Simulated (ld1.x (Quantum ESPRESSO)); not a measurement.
# Plane-wave convergence, TM potential for bromine

```json
{"Element": "Br (Z = 35)", "Generator": "ld1.x (Quantum ESPRESSO) 7.5", "Type": "norm-conserving Troullier–Martins (Kleinman–Bylander form)", "Functional": "PBEsol", "Relativity": "scalar-relativistic", "Frozen core": "[Ar]", "Valence charge": "17", "Reference configuration": "3d10 4s2 4p5", "Partial waves": "4s (bound): rc 1.55 bohr; 3d (bound): rc 1.10 bohr; 4p (bound): rc 1.40 bohr", "Local potential": "the p channel", "Core correction": "none"}
```

The pseudo-atom Hamiltonian at the reference potential is diagonalised in spherical Bessel functions j_l(qr) that vanish at 20 bohr, with q² up to the cutoff. All-electron valence levels (Ry): 4s -1.4798, 3d -4.9033, 4p -0.5773.

Question: How do the lowest levels (Ry) of each channel move with the cutoff, and are there ghosts?

Answer:

```
cutoff (Ry)     s #1     s #2     d #1     p #1    f #1    f #2  Σ f·Δε (mRy)
          8  -1.2393  -0.0141   0.0713  -0.5633  0.1180  0.2513       50294.9
         25  -1.4696  -0.0272   0.0711  -0.5751  0.1180  0.2513       49773.6
         50  -1.4787  -0.0277   0.0707  -0.5766  0.1180  0.2513       49743.1
        100  -1.4797  -0.0278  -2.6982  -0.5773  0.1180  0.2513       22049.4
        180  -1.4798  -0.0278  -4.8595  -0.5773  0.1180  0.2513         435.6
        400  -1.4798  -0.0278  -4.9031  -0.5773  0.1180  0.2513           0.0
```

Result: no extra level below or beside the all-electron valence levels (s, d, p, f tested); 10 mRy is reached at 260 Ry and 1 mRy at over 300 Ry.

Its largest configuration-test error is -839 meV.

Run time: the run behind this took 5 s on one thread (processor not recorded).
